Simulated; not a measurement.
The gradient vanishes at this geometry of O2Ti.

```xyz
3

O      0.0000     0.0000    -1.7174
Ti     0.0000     0.0000     0.0000
O      0.0000     0.0000     1.7174
```
Charge 0, spin multiplicity 1.

Problem. Is this stationary point a minimum or a saddle point for PBE/def2-TZVP, restricted as run? Give the evidence from the Hessian.

Solution. Saddle of order 2, 443i, 443i cm⁻¹. Harmonic wavenumbers (cm⁻¹): 443i, 443i, 860, 892. The lowest imaginary mode moves mainly O1, O3, Ti2. Stepping along it and relaxing lowers the energy by 199.3 kJ/mol: the network is kept, and the end is a bent chain O–Ti–O (that point against this one: O–Ti 1.65 against 1.72 Å; sorted bond angles differing by up to 69°), and the point group is then C2v (minimum). The multiplicity was held at 1; other spin states were not compared, and one may lie lower.
